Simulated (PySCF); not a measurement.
# Input and output

Hf2O2(CH3)4 (singlet). PySCF 2.14.0, RKS B3LYP, Hf def2-SVP with ECP60, O def2-SVP, C def2-SVP, H def2-SVP; non-relativistic Hamiltonian with scalar-relativistic core potentials where named; density fitting; no spin-orbit coupling. Purpose: singlet excitations, Tamm-Dancoff B3LYP.

```python
mol = gto.M(atom='''
Hf     0.00000    -0.00000     1.48406
Hf    -0.00000     0.00000    -1.48346
O      1.29401     0.00665     0.00096
O     -1.29401    -0.00665     0.00096
C     -0.00932     1.87464     2.71161
H     -0.01167     2.80277     2.11340
H     -0.89678     1.91994     3.37209
H      0.87592     1.92615     3.37464
C      0.00932    -1.87464     2.71161
H      0.01167    -2.80277     2.11340
H      0.89678    -1.91994     3.37209
H     -0.87592    -1.92615     3.37464
C     -0.00191     1.87720    -2.70751
H     -0.24858     1.65401    -3.76387
H     -0.73432     2.62840    -2.36075
H      0.98412     2.37833    -2.71184
C      0.00191    -1.87720    -2.70751
H      0.24858    -1.65401    -3.76387
H      0.73432    -2.62840    -2.36075
H     -0.98412    -2.37833    -2.71184''',
    basis={'Hf': 'def2-SVP', 'O': 'def2-SVP', 'C': 'def2-SVP', 'H': 'def2-SVP'},
    ecp={'Hf': 'def2-SVP'},
    charge=0, spin=0)
mf = dft.RKS(mol, xc='B3LYP')
mf.grids.atom_grid = (50, 194)
mf = mf.density_fit()  # fitting sets: Hf def2-universal-JKFIT, O def2-universal-JKFIT, C def2-universal-JKFIT, H def2-universal-JKFIT
mf.conv_tol = 1e-08; mf.max_cycle = 55
mf.kernel(dm0)  # dm0: converged density of the relaxed state
td = mf.TDA(); td.nstates = 8; td.kernel()
```

Run from Python with OMP_NUM_THREADS=4; the lines above give its settings. Where DIIS fails, smearing, a level shift and second-order steps follow.
It took 4.3 min on 4 threads of Arm Neoverse V1, with other jobs on the host, from an already converged density.

Q: Where do the frontier levels lie, over both spins?

A: HOMO -6.88 eV, LUMO -1.43 eV. 

Q: What are the Mulliken charges and spins?

A: 
```csv
atom,charge (e),spin (e)
Hf1,1.214,0.000
Hf2,1.189,0.000
O3,-0.574,0.000
O4,-0.574,0.000
C5,-0.483,0.000
H6,0.060,0.000
H7,0.052,0.000
H8,0.052,0.000
C9,-0.483,0.000
H10,0.060,0.000
H11,0.052,0.000
H12,0.052,0.000
C13,-0.480,0.000
H14,0.053,0.000
H15,0.059,0.000
H16,0.058,0.000
C17,-0.480,0.000
H18,0.053,0.000
H19,0.059,0.000
H20,0.058,0.000
```

Q: Which singlet excitations follow (Tamm-Dancoff, 8 states)?

A: 
```csv
state,eV,oscillator strength
1,4.43,0.0003
2,4.61,0.0001
3,4.63,0.0006
4,4.81,0.0123
5,5.27,0.0004
6,5.28,0.0018
7,5.32,0.0002
8,5.40,0.0001
```
Functionals without range separation put charge-transfer states too low; the basis has no diffuse functions.

The geometry was relaxed with PBE0 (Hf def2-SVP with ECP60, O def2-SVP, C def2-SVP, H def2-SVP).
